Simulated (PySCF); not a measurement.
PySCF input for C₃H₄FNSi, SMILES C1C=C[Si@@H](N=1)F, PBE/def2-TZVP. Geometry optimised at ωB97X-D3(BJ)/def2-SVP. The structure was generated by enumeration; whether it is a known compound was not checked.

```python
import numpy as np
from pyscf import gto, scf, dft, lo
from pyscf.data import radii
from pyscf.prop.polarizability import rks as pol

mol = gto.M(
    atom='''
    F     1.91042726    0.16669133   -0.84628171
    Si    0.78867113   -0.17680142    0.27496513
    C    -0.38292437    1.24463041    0.62790901
    C    -1.59341595    0.76430305    0.29320861
    C    -1.56591725   -0.64861106   -0.25445933
    N    -0.45470916   -1.26692814   -0.36386846
    H     1.49377339   -0.74870149    1.44414097
    H    -0.23483604    2.24603372    1.03804776
    H    -2.54053011    1.30795738    0.38595175
    H    -2.51713869   -1.12372914   -0.55398741
    ''',
    basis='def2-TZVP',
    charge=0,
    spin=0,
    max_memory=1600,
    verbose=4,
)
mf = dft.RKS(mol, xc='pbe').density_fit(auxbasis='def2-universal-jkfit')
mf.grids.level = 3
mf.conv_tol = 1e-10
mf.max_cycle = 100
mf.kernel()
mf.analyze()

dm = mf.make_rdm1()
dma, dmb = (dm[0], dm[1]) if dm.ndim == 3 else (dm / 2, dm / 2)
S, Zs, sl = mol.intor('int1e_ovlp'), mol.atom_charges(), mol.aoslice_by_atom()[:, 2:]
def atom_sum(d, blocks=sl):
    return np.array([d[p0:p1].sum() for p0, p1 in blocks])
pop = {'Mulliken': (atom_sum(np.diag(dma @ S)), atom_sum(np.diag(dmb @ S)))}
for name, c in (('lowdin', lo.orth_ao(mol, 'lowdin', pre_orth_ao=None)), ('meta_lowdin', lo.orth_ao(mol, 'meta_lowdin'))):
    c = S @ c
    pop[name] = (atom_sum(np.diag(c.T @ dma @ c)), atom_sum(np.diag(c.T @ dmb @ c)))
orbo = mf.mo_coeff[:, mf.mo_occ > 0]
c = S @ lo.vec_lowdin(lo.iao.iao(mol, orbo), S)
ref = lo.iao.reference_mol(mol).aoslice_by_atom()[:, 2:]
pop['IAO'] = (atom_sum(np.diag(c.T @ dma @ c), ref), atom_sum(np.diag(c.T @ dmb @ c), ref))
for name, (a, b) in pop.items():
    print(name, 'charges', (Zs - a - b).round(4), 'spin', (a - b).round(4))
PS, RS = (dma + dmb) @ S, (dma - dmb) @ S
mayer = np.array([[(PS[a:b, c:d] * PS[c:d, a:b].T + RS[a:b, c:d] * RS[c:d, a:b].T).sum() for c, d in sl] for a, b in sl])
c = S @ lo.orth_ao(mol, 'lowdin', pre_orth_ao=None)
wa, wb = c.T @ dma @ c, c.T @ dmb @ c
wiberg = np.array([[2 * (wa[a:b, e:f]**2 + wb[a:b, e:f]**2).sum() for e, f in sl] for a, b in sl])
for i in range(mol.natm):
    for j in range(i):
        if max(mayer[i, j], wiberg[i, j]) > 0.1:
            print(f'bond order {mol.atom_symbol(j)}{j + 1}-{mol.atom_symbol(i)}{i + 1}: Mayer {mayer[i, j]:.3f}, Wiberg (Lowdin) {wiberg[i, j]:.3f}')
# multipoles about the centre of nuclear charge
Zn = np.array([gto.charge(mol.atom_pure_symbol(i)) for i in range(mol.natm)])
O = Zn @ mol.atom_coords() / Zn.sum()
R = mol.atom_coords() - O
with mol.with_common_orig(O):
    r, rr = mol.intor('int1e_r'), mol.intor('int1e_rr').reshape(3, 3, mol.nao, mol.nao)
dip = (Zs @ R - np.einsum('xij,ij->x', r, dma + dmb)) * 2.541746473
q2 = np.einsum('a,ax,ay->xy', Zs, R, R) - np.einsum('xyij,ij->xy', rr, dma + dmb)
quad = (1.5 * q2 - 0.5 * np.trace(q2) * np.eye(3)) * 1.3450342
print('dipole / D', dip.round(4), 'traceless quadrupole (Buckingham) / D A', quad.round(4))
# charges fitted to the electrostatic potential on shells of 1.4 to 2.0 van der Waals radii
rv = radii.VDW[Zn]
leb = dft.LebedevGrid.MakeAngularGrid(50)[:, :3]
pts = np.vstack([p for s in (1.4, 1.6, 1.8, 2.0) for i in range(mol.natm) for p in [mol.atom_coord(i) + s * rv[i] * leb]
                 for p in [p[(np.linalg.norm(p[:, None] - mol.atom_coords(), axis=2) >= s * rv - 1e-6).all(1)]]])
A = 1 / np.linalg.norm(pts[:, None] - mol.atom_coords(), axis=2)
V = A @ Zs - np.hstack([np.einsum('gij,ij->g', mol.intor('int1e_grids', grids=p), dma + dmb) for p in np.array_split(pts, 40)])
n = mol.natm
esp = np.linalg.solve(np.block([[A.T @ A, np.ones((n, 1))], [np.ones((1, n)), np.zeros((1, 1))]]), np.r_[A.T @ V, mol.charge])[:n]
print('ESP charges', esp.round(4))
p = pol.Polarizability(mf)
p.max_cycle_cphf = 60
try:
    alpha = p.polarizability()
except RuntimeError as err:
    print('polarisability failed:', err)
```

Log of the run:

```
[...]
MO #162 energy= 3.26584725747794   occ= 0
MO #163 energy= 3.31290423746063   occ= 0
MO #164 energy= 3.32009654293221   occ= 0
MO #165 energy= 3.38590369040794   occ= 0
MO #166 energy= 3.44147845092209   occ= 0
MO #167 energy= 3.5153334255518    occ= 0
MO #168 energy= 3.56166221559791   occ= 0
MO #169 energy= 3.56995822724348   occ= 0
MO #170 energy= 3.6516150049649    occ= 0
MO #171 energy= 3.70646186639757   occ= 0
MO #172 energy= 3.79251722257597   occ= 0
MO #173 energy= 3.84059511579514   occ= 0
MO #174 energy= 3.87249048523228   occ= 0
MO #175 energy= 3.91907157127383   occ= 0
MO #176 energy= 3.98098065272858   occ= 0
MO #177 energy= 4.01695156026645   occ= 0
MO #178 energy= 4.06661174174109   occ= 0
MO #179 energy= 4.10127178959883   occ= 0
MO #180 energy= 4.22729377017133   occ= 0
MO #181 energy= 4.2852973906115    occ= 0
MO #182 energy= 4.38794804634159   occ= 0
MO #183 energy= 4.39686675440129   occ= 0
MO #184 energy= 4.55160163425987   occ= 0
MO #185 energy= 4.60500396559043   occ= 0
MO #186 energy= 4.68070595152228   occ= 0
MO #187 energy= 4.74066591010367   occ= 0
MO #188 energy= 4.7685288104835    occ= 0
MO #189 energy= 4.8033420855941    occ= 0
MO #190 energy= 4.90104188620459   occ= 0
MO #191 energy= 5.15534149311049   occ= 0
MO #192 energy= 5.19779564835355   occ= 0
MO #193 energy= 5.27696927042908   occ= 0
MO #194 energy= 5.33986697158318   occ= 0
MO #195 energy= 5.4765197125812    occ= 0
MO #196 energy= 6.07985256105987   occ= 0
MO #197 energy= 6.34722995984822   occ= 0
MO #198 energy= 6.39278398388057   occ= 0
MO #199 energy= 6.73253026284301   occ= 0
MO #200 energy= 6.73364596567941   occ= 0
MO #201 energy= 6.75585228286001   occ= 0
MO #202 energy= 6.76299744935128   occ= 0
MO #203 energy= 6.79601322924305   occ= 0
MO #204 energy= 6.80629012803388   occ= 0
MO #205 energy= 7.14136543828856   occ= 0
MO #206 energy= 8.16167033028918   occ= 0
MO #207 energy= 8.17650337726563   occ= 0
MO #208 energy= 8.42267590612476   occ= 0
MO #209 energy= 8.42538045805881   occ= 0
MO #210 energy= 8.60780487879997   occ= 0
MO #211 energy= 11.5441070480679   occ= 0
MO #212 energy= 21.7463793336988   occ= 0
MO #213 energy= 22.280182958731    occ= 0
MO #214 energy= 22.3730742727124   occ= 0
MO #215 energy= 31.7295400841555   occ= 0
MO #216 energy= 56.482912880058    occ= 0
 ** Mulliken pop on meta-lowdin orthogonal AOs  **
 ** Mulliken pop  **
pop of  0 F 1s            1.99995
pop of  0 F 2s            1.84651
pop of  0 F 3s            0.00171
pop of  0 F 4s            0.00051
pop of  0 F 5s            0.00005
pop of  0 F 2px           1.84808
pop of  0 F 2py           1.90975
pop of  0 F 2pz           1.84720
pop of  0 F 3px           0.00161
pop of  0 F 3py           0.00198
pop of  0 F 3pz           0.00151
pop of  0 F 4px           0.00052
pop of  0 F 4py           0.00017
pop of  0 F 4pz           0.00050
pop of  0 F 3dxy          0.00109
pop of  0 F 3dyz          0.00109
pop of  0 F 3dz^2         0.00153
pop of  0 F 3dxz          0.00312
pop of  0 F 3dx2-y2       0.00119
pop of  0 F 4dxy          0.00019
pop of  0 F 4dyz          0.00018
pop of  0 F 4dz^2         0.00025
pop of  0 F 4dxz          0.00059
pop of  0 F 4dx2-y2       0.00021
pop of  0 F 4f-3          0.00002
pop of  0 F 4f-2          0.00005
pop of  0 F 4f-1          0.00001
pop of  0 F 4f+0          0.00003
pop of  0 F 4f+1          0.00008
pop of  0 F 4f+2          0.00007
pop of  0 F 4f+3          0.00002
pop of  1 Si 1s           1.99998
pop of  1 Si 2s           1.99957
pop of  1 Si 3s           0.96799
pop of  1 Si 4s           0.00859
pop of  1 Si 5s           0.00051
pop of  1 Si 2px          1.99979
pop of  1 Si 2py          1.99979
pop of  1 Si 2pz          1.99979
pop of  1 Si 3px          0.55329
pop of  1 Si 3py          0.64610
pop of  1 Si 3pz          0.60943
pop of  1 Si 4px          0.01297
pop of  1 Si 4py          0.01266
pop of  1 Si 4pz          0.01256
pop of  1 Si 5px          0.00169
pop of  1 Si 5py          0.00118
pop of  1 Si 5pz          0.00122
pop of  1 Si 6px          0.00018
pop of  1 Si 6py          0.00013
pop of  1 Si 6pz          0.00013
pop of  1 Si 3dxy         0.01050
pop of  1 Si 3dyz         0.01095
pop of  1 Si 3dz^2        0.01231
pop of  1 Si 3dxz         0.00874
pop of  1 Si 3dx2-y2      0.00913
pop of  1 Si 4dxy         0.00353
pop of  1 Si 4dyz         0.00208
pop of  1 Si 4dz^2        0.00178
pop of  1 Si 4dxz         0.00434
pop of  1 Si 4dx2-y2      0.00253
pop of  1 Si 4f-3         0.00073
pop of  1 Si 4f-2         0.00112
pop of  1 Si 4f-1         0.00033
pop of  1 Si 4f+0         0.00035
pop of  1 Si 4f+1         0.00110
pop of  1 Si 4f+2         0.00061
pop of  1 Si 4f+3         0.00042
pop of  2 C 1s            1.99985
pop of  2 C 2s            1.08296
pop of  2 C 3s            0.00347
pop of  2 C 4s            0.00181
pop of  2 C 5s            0.00020
pop of  2 C 2px           1.14375
pop of  2 C 2py           1.13000
pop of  2 C 2pz           0.98071
pop of  2 C 3px           0.00415
pop of  2 C 3py           0.00267
pop of  2 C 3pz           0.00319
pop of  2 C 4px           0.00107
pop of  2 C 4py           0.00095
pop of  2 C 4pz           0.00039
pop of  2 C 3dxy          0.00172
pop of  2 C 3dyz          0.00151
pop of  2 C 3dz^2         0.00187
pop of  2 C 3dxz          0.00050
pop of  2 C 3dx2-y2       0.00108
pop of  2 C 4dxy          0.00028
pop of  2 C 4dyz          0.00032
pop of  2 C 4dz^2         0.00026
pop of  2 C 4dxz          0.00024
pop of  2 C 4dx2-y2       0.00057
pop of  2 C 4f-3          0.00057
pop of  2 C 4f-2          0.00017
pop of  2 C 4f-1          0.00038
pop of  2 C 4f+0          0.00050
pop of  2 C 4f+1          0.00026
pop of  2 C 4f+2          0.00038
pop of  2 C 4f+3          0.00034
pop of  3 C 1s            1.99986
pop of  3 C 2s            1.02708
pop of  3 C 3s            0.00378
pop of  3 C 4s            0.00033
pop of  3 C 5s            0.00005
pop of  3 C 2px           1.08890
pop of  3 C 2py           1.02076
pop of  3 C 2pz           0.96767
pop of  3 C 3px           0.00358
pop of  3 C 3py           0.00391
pop of  3 C 3pz           0.00195
pop of  3 C 4px           0.00107
pop of  3 C 4py           0.00048
pop of  3 C 4pz           0.00029
pop of  3 C 3dxy          0.00098
pop of  3 C 3dyz          0.00087
pop of  3 C 3dz^2         0.00150
pop of  3 C 3dxz          0.00083
pop of  3 C 3dx2-y2       0.00139
pop of  3 C 4dxy          0.00058
pop of  3 C 4dyz          0.00017
pop of  3 C 4dz^2         0.00022
pop of  3 C 4dxz          0.00016
pop of  3 C 4dx2-y2       0.00020
pop of  3 C 4f-3          0.00082
pop of  3 C 4f-2          0.00018
pop of  3 C 4f-1          0.00024
pop of  3 C 4f+0          0.00029
pop of  3 C 4f+1          0.00043
pop of  3 C 4f+2          0.00026
pop of  3 C 4f+3          0.00009
pop of  4 C 1s            1.99986
pop of  4 C 2s            1.00811
pop of  4 C 3s            0.00523
pop of  4 C 4s            0.00091
pop of  4 C 5s            0.00014
pop of  4 C 2px           1.03545
pop of  4 C 2py           0.98544
pop of  4 C 2pz           0.88589
pop of  4 C 3px           0.00537
pop of  4 C 3py           0.00799
pop of  4 C 3pz           0.00161
pop of  4 C 4px           0.00175
pop of  4 C 4py           0.00038
pop of  4 C 4pz           0.00020
pop of  4 C 3dxy          0.00172
pop of  4 C 3dyz          0.00133
pop of  4 C 3dz^2         0.00164
pop of  4 C 3dxz          0.00204
pop of  4 C 3dx2-y2       0.00359
pop of  4 C 4dxy          0.00067
pop of  4 C 4dyz          0.00017
pop of  4 C 4dz^2         0.00021
pop of  4 C 4dxz          0.00016
pop of  4 C 4dx2-y2       0.00008
pop of  4 C 4f-3          0.00079
pop of  4 C 4f-2          0.00021
pop of  4 C 4f-1          0.00024
pop of  4 C 4f+0          0.00043
pop of  4 C 4f+1          0.00051
pop of  4 C 4f+2          0.00023
pop of  4 C 4f+3          0.00015
pop of  5 N 1s            1.99989
pop of  5 N 2s            1.46937
pop of  5 N 3s            0.00783
pop of  5 N 4s            0.00199
pop of  5 N 5s            0.00014
pop of  5 N 2px           1.23102
pop of  5 N 2py           1.53723
pop of  5 N 2pz           1.18860
pop of  5 N 3px           0.00354
pop of  5 N 3py           0.00933
pop of  5 N 3pz           0.00389
pop of  5 N 4px           0.00062
pop of  5 N 4py           0.00091
pop of  5 N 4pz           0.00030
pop of  5 N 3dxy          0.00402
pop of  5 N 3dyz          0.00398
pop of  5 N 3dz^2         0.00289
pop of  5 N 3dxz          0.00109
pop of  5 N 3dx2-y2       0.00214
pop of  5 N 4dxy          0.00036
pop of  5 N 4dyz          0.00041
pop of  5 N 4dz^2         0.00036
pop of  5 N 4dxz          0.00027
pop of  5 N 4dx2-y2       0.00012
pop of  5 N 4f-3          0.00053
pop of  5 N 4f-2          0.00007
pop of  5 N 4f-1          0.00011
pop of  5 N 4f+0          0.00017
pop of  5 N 4f+1          0.00021
pop of  5 N 4f+2          0.00007
pop of  5 N 4f+3          0.00009
pop of  6 H 1s            1.08672
pop of  6 H 2s            0.00444
pop of  6 H 3s            0.00101
pop of  6 H 2px           0.00128
pop of  6 H 2py           0.00084
pop of  6 H 2pz           0.00266
pop of  7 H 1s            0.84966
pop of  7 H 2s            0.00481
pop of  7 H 3s            0.00284
pop of  7 H 2px           0.00011
pop of  7 H 2py           0.00062
pop of  7 H 2pz           0.00024
pop of  8 H 1s            0.86517
pop of  8 H 2s            0.00510
pop of  8 H 3s            0.00288
pop of  8 H 2px           0.00054
pop of  8 H 2py           0.00031
pop of  8 H 2pz           0.00015
pop of  9 H 1s            0.87383
pop of  9 H 2s            0.00547
pop of  9 H 3s            0.00315
pop of  9 H 2px           0.00055
pop of  9 H 2py           0.00045
pop of  9 H 2pz           0.00015
 [note: PySCF takes these on meta-Lowdin orbitals]
 ** Mulliken atomic charges  **
charge of    0F =     -0.46977
charge of    1Si =      1.10187
charge of    2C =     -0.36613
charge of    3C =     -0.12892
charge of    4C =      0.04750
charge of    5N =     -0.47158
charge of    6H =     -0.09694
charge of    7H =      0.14172
charge of    8H =      0.12585
charge of    9H =      0.11640
Dipole moment(X, Y, Z, Debye): -1.92309,  1.69013,  1.49782
Mulliken charges [-0.2862  0.5723 -0.2248 -0.1135 -0.0361 -0.2261 -0.0384  0.1306  0.113
  0.1092] spin [0. 0. 0. 0. 0. 0. 0. 0. 0. 0.]
lowdin charges [ 0.0206  0.1804 -0.2163 -0.1627 -0.2208  0.0208 -0.0281  0.1375  0.138
  0.1306] spin [0. 0. 0. 0. 0. 0. 0. 0. 0. 0.]
meta_lowdin charges [-0.4698  1.1019 -0.3661 -0.1289  0.0475 -0.4716 -0.0969  0.1417  0.1258
  0.1164] spin [0. 0. 0. 0. 0. 0. 0. 0. 0. 0.]
IAO charges [-0.5018  1.2824 -0.4448 -0.1671  0.0367 -0.5465 -0.1309  0.1716  0.1556
  0.1447] spin [0. 0. 0. 0. 0. 0. 0. 0. 0. 0.]
bond order F1-Si2: Mayer 1.145, Wiberg (Lowdin) 1.721
bond order Si2-C3: Mayer 0.922, Wiberg (Lowdin) 1.040
bond order Si2-C4: Mayer 0.110, Wiberg (Lowdin) 0.327
bond order C3-C4: Mayer 1.889, Wiberg (Lowdin) 2.026
bond order Si2-C5: Mayer 0.108, Wiberg (Lowdin) 0.378
bond order C3-C5: Mayer 0.001, Wiberg (Lowdin) 0.257
bond order C4-C5: Mayer 0.995, Wiberg (Lowdin) 1.201
bond order Si2-N6: Mayer 1.054, Wiberg (Lowdin) 1.209
bond order C3-N6: Mayer 0.094, Wiberg (Lowdin) 0.154
bond order C4-N6: Mayer -0.002, Wiberg (Lowdin) 0.202
bond order C5-N6: Mayer 1.960, Wiberg (Lowdin) 2.286
bond order Si2-H7: Mayer 0.915, Wiberg (Lowdin) 0.899
bond order C3-H8: Mayer 0.930, Wiberg (Lowdin) 0.860
bond order C4-H8: Mayer 0.004, Wiberg (Lowdin) 0.113
bond order C3-H9: Mayer 0.007, Wiberg (Lowdin) 0.102
bond order C4-H9: Mayer 0.924, Wiberg (Lowdin) 0.843
bond order C5-H10: Mayer 0.938, Wiberg (Lowdin) 0.858
dipole / D [-1.9231  1.6901  1.4978] traceless quadrupole (Buckingham) / D A [[ 4.2242 -1.2713  3.3248]
 [-1.2713 -2.0883  0.4243]
 [ 3.3248  0.4243 -2.1359]]
ESP charges [-0.2488  0.7374 -0.3807 -0.1384  0.3382 -0.5656 -0.0952  0.1878  0.1237
  0.0416]
Isotropic polarizability 60.8947898811
Polarizability anisotropy 25.9933045596
```

The run converged. Polarizabilities are in bohr³. The anisotropy that PySCF prints uses only the diagonal elements of the tensor; the off-diagonal elements are not zero in this orientation, so the rotation-invariant anisotropy is larger.
